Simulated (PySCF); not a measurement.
H₈Ga₂N₂, singlet, geometry from GFN2-xTB (such geometries of metal compounds can be far from the true shape); BLYP-D4/STO-3G in PySCF.

The PySCF input:
```python
from pyscf import gto, scf, dft

mol = gto.M(
    atom='''
Ga    1.43325674   -0.04914120   -0.01242721
Ga   -1.43330578    0.04905814    0.00469389
N     0.04892703    1.42856293   -0.00184163
H     0.06542587    2.05140408   -0.81181597
H     0.07482363    2.04206859    0.81518357
H     2.19582426   -0.06052477    1.32822993
H     2.14622730   -0.08849423   -1.37917965
N    -0.04875191   -1.42826630    0.02946082
H    -0.07543448   -2.06835750   -0.76667550
H    -0.06420360   -2.02407951    0.85973660
H    -2.17881498    0.08933648    1.35435831
H    -2.16355380    0.05914519   -1.35343865
''',
    basis='sto-3g',
    verbose=4,
)

mf = dft.RKS(mol)
mf.xc = 'blyp'
mf.disp = 'd4'
mf.kernel()
mf.analyze()
```

What the program printed (banner, timings and long lists left out):

```
PySCF version 2.14.0

[INPUT] verbose = 4
[INPUT] num. atoms = 12
[INPUT] num. electrons = 84
[INPUT] charge = 0
[INPUT] spin (= nelec alpha-beta = 2S) = 0
[INPUT] symmetry False subgroup None
[INPUT] Mole.unit = angstrom
[INPUT] Symbol           X                Y                Z      unit          X                Y                Z       unit  Magmom
[...]
nuclear repulsion = 555.992698196268
number of shells = 30
number of NR pGTOs = 162
number of NR cGTOs = 54
basis = sto-3g
ecp = {}

******** <class 'pyscf.dft.rks.RKS'> ********
method = RKS
initial guess = minao
damping factor = 0
level_shift factor = 0
DIIS = <class 'pyscf.scf.diis.CDIIS'>
diis_start_cycle = 1
diis_space = 8
diis_damp = 0
SCF conv_tol = 1e-09
SCF conv_tol_grad = None
SCF max_cycles = 50
direct_scf = True
direct_scf_tol = 1e-13
XC library pyscf.dft.libxc version 7.1.2
    S. Lehtola, C. Steigemann, M. J. T. Oliveira, and M. A. L. Marques,  SoftwareX 7, 1–5 (2018)
XC functionals = blyp
    A. D. Becke,  Phys. Rev. A 38, 3098 (1988)
    C. Lee, W. Yang, and R. G. Parr,  Phys. Rev. B 37, 785 (1988)
    B. Miehlich, A. Savin, H. Stoll, and H. Preuss,  Chem. Phys. Lett. 157, 200 (1989)
radial grids:
    Treutler-Ahlrichs [JCP 102, 346 (1995); DOI:10.1063/1.469408] (M4) radial grids

becke partition: Becke, JCP 88, 2547 (1988); DOI:10.1063/1.454033
pruning grids: <function nwchem_prune>
grids dens level: 3
symmetrized grids: False
atomic radii adjust function: <function treutler_atomic_radii_adjust>
small_rho_cutoff = 0
Set gradient conv threshold to 3.16228e-05
Initial guess from minao.
tot grids = 148080
Calc dispersion correction with DFTD4.
Parameters: xc=blyp, atm=True
init E= -3913.08567842048
[...]
cycle= 1 E= -3916.84870581927  delta_E= -3.76  |g|= 0.92  |ddm|= 3.98
[...]
cycle= 2 E= -3845.61334117124  delta_E= 71.2  |g|= 12.5  |ddm|=   17
[...]
cycle= 3 E= -3915.53547786079  delta_E= -69.9  |g|= 2.63  |ddm|= 15.1

WARN: HOMO 0.232705849938267 == LUMO 0.233231798567648

cycle= 4 E= -3908.80269084441  delta_E= 6.73  |g|= 6.24  |ddm|= 6.91

WARN: HOMO 0.189621979047713 == LUMO 0.190242531158924

cycle= 5 E= -3910.89914309106  delta_E= -2.1  |g|= 5.17  |ddm|= 2.09

WARN: HOMO 0.189602221393245 == LUMO 0.190281658675535

cycle= 6 E= -3910.84618347849  delta_E= 0.053  |g|= 5.18  |ddm|= 0.0722
[...]
cycle= 7 E= -3910.55417461813  delta_E= 0.292  |g|= 5.22  |ddm|= 0.538
[...]
cycle= 8 E= -3910.51775910234  delta_E= 0.0364  |g|= 5.24  |ddm|= 0.0507
[...]
cycle= 9 E= -3910.72637717166  delta_E= -0.209  |g|= 5.13  |ddm|= 0.414
[...]
cycle= 10 E= -3916.48357436999  delta_E= -5.76  |g|= 1.24  |ddm|= 7.98
[...]
cycle= 11 E= -3908.43222592951  delta_E= 8.05  |g|= 6.37  |ddm|= 8.68
[...]
cycle= 12 E= -3914.13726463338  delta_E= -5.71  |g|=  3.7  |ddm|= 6.97
[...]
cycle= 13 E= -3900.85423908937  delta_E= 13.3  |g|= 8.83  |ddm|=  7.6
[...]
cycle= 14 E= -3901.82790180033  delta_E= -0.974  |g|= 8.48  |ddm|= 0.43
[...]
cycle= 15 E= -3910.83486295494  delta_E= -9.01  |g|= 5.17  |ddm|=  3.8
[...]
cycle= 16 E= -3896.12328972228  delta_E= 14.7  |g|= 9.86  |ddm|= 4.38
[...]
cycle= 17 E= -3894.67888921041  delta_E= 1.44  |g|= 10.2  |ddm|= 0.538

WARN: HOMO 0.279437770558216 == LUMO 0.279585772027179

cycle= 18 E= -3892.99963961213  delta_E= 1.68  |g|= 11.1  |ddm|= 6.27
[...]
cycle= 19 E= -3914.73585608503  delta_E= -21.7  |g|= 2.41  |ddm|= 10.9
[...]
cycle= 20 E= -3903.42669099807  delta_E= 11.3  |g|= 7.63  |ddm|= 8.15
[...]
cycle= 21 E= -3880.42367813498  delta_E=   23  |g|= 10.1  |ddm|= 12.6
[...]
cycle= 22 E= -3915.43557267306  delta_E=  -35  |g|= 2.38  |ddm|= 11.3
[...]
cycle= 23 E= -3897.78443951839  delta_E= 17.7  |g|= 9.63  |ddm|= 9.66
[...]
cycle= 24 E= -3906.42912293545  delta_E= -8.64  |g|= 6.88  |ddm|= 4.53
[...]
cycle= 25 E= -3906.08740032592  delta_E= 0.342  |g|= 7.31  |ddm|= 3.02
[...]
cycle= 26 E= -3895.04525851336  delta_E=   11  |g|= 10.1  |ddm|= 3.62
[...]
cycle= 27 E= -3905.69196138363  delta_E= -10.6  |g|= 7.47  |ddm|= 3.62
[...]
cycle= 28 E= -3913.59067738637  delta_E= -7.9  |g|= 2.45  |ddm|= 7.75
[...]
cycle= 29 E= -3881.7766410594  delta_E= 31.8  |g|= 9.42  |ddm|= 10.2
[...]
cycle= 30 E= -3885.69668441765  delta_E= -3.92  |g|= 9.37  |ddm|= 1.16
[...]
cycle= 31 E= -3901.08302397853  delta_E= -15.4  |g|= 4.79  |ddm|= 10.2
[...]
cycle= 32 E= -3916.58927991254  delta_E= -15.5  |g|= 1.11  |ddm|= 9.93
[...]
cycle= 33 E= -3881.76851401243  delta_E= 34.8  |g|= 9.97  |ddm|= 11.1
[...]
cycle= 34 E= -3882.24547397864  delta_E= -0.477  |g|= 10.1  |ddm|= 0.437
[...]
cycle= 35 E= -3881.91347281826  delta_E= 0.332  |g|= 9.96  |ddm|= 0.259
[...]
cycle= 36 E= -3899.25487357109  delta_E= -17.3  |g|= 9.12  |ddm|= 6.39
[...]
cycle= 37 E= -3853.55614553139  delta_E= 45.7  |g|=   12  |ddm|= 12.7
[...]
cycle= 38 E= -3873.55635219093  delta_E=  -20  |g|= 14.6  |ddm|= 7.05
[...]
cycle= 39 E= -3877.75844648552  delta_E= -4.2  |g|= 9.22  |ddm|= 6.76

WARN: HOMO 0.231530475680782 == LUMO 0.232256736993927

cycle= 40 E= -3877.69449396988  delta_E= 0.064  |g|= 8.54  |ddm|= 7.95
[...]
cycle= 41 E= -3911.50044863653  delta_E= -33.8  |g|= 2.94  |ddm|= 11.2

WARN: HOMO -0.00653659299747529 == LUMO -0.00618712507849556

cycle= 42 E= -3909.9259791175  delta_E= 1.57  |g|= 5.84  |ddm|= 10.3
[...]
cycle= 43 E= -3906.62655403143  delta_E=  3.3  |g|= 4.18  |ddm|= 6.93
[...]
cycle= 44 E= -3862.49439552694  delta_E= 44.1  |g|=  9.1  |ddm|= 12.1
[...]
cycle= 45 E= -3916.75683800976  delta_E= -54.3  |g|= 0.984  |ddm|= 12.4
[...]
cycle= 46 E= -3894.9618945751  delta_E= 21.8  |g|= 10.5  |ddm|= 9.63
[...]
cycle= 47 E= -3890.20933565669  delta_E= 4.75  |g|= 11.3  |ddm|=  1.3
[...]
cycle= 48 E= -3891.70025974715  delta_E= -1.49  |g|= 11.6  |ddm|= 7.03
[...]
cycle= 49 E= -3887.19264515505  delta_E= 4.51  |g|= 11.5  |ddm|=  5.2
[...]
cycle= 50 E= -3888.77763958385  delta_E= -1.58  |g|= 11.4  |ddm|= 4.21
SCF not converged.
SCF energy = -3888.77763958385
**** SCF Summaries ****
Total Energy =                       -3888.777639583845939
Nuclear Repulsion Energy =             555.992698196268293
One-electron Energy =                -6346.115842184519352
Two-electron Energy =                 1901.370143467379194
Two-electron Coulomb Energy =         2058.989001425270999
DFT Exchange-Correlation Energy =     -157.618857957891862
HOMO-LUMO gap [eV] =                     0.647043002318256
Empirical Dispersion Energy =           -0.024639062973902
**** MO energy ****
[...]
 ** Mulliken pop on meta-lowdin orthogonal AOs  **
 ** Mulliken pop  **
 ** Mulliken atomic charges  **
charge of    0Ga =      5.04520
charge of    1Ga =     -1.84701
charge of    2N =     -0.34312
charge of    3H =     -0.17088
charge of    4H =     -0.16817
charge of    5H =     -0.56743
charge of    6H =     -0.56141
charge of    7N =     -0.34427
charge of    8H =     -0.17082
charge of    9H =     -0.16809
charge of   10H =     -0.35445
charge of   11H =     -0.34956
Dipole moment(X, Y, Z, Debye): 42.50220, -1.44846, -0.32855
```

Convergence was not reached.
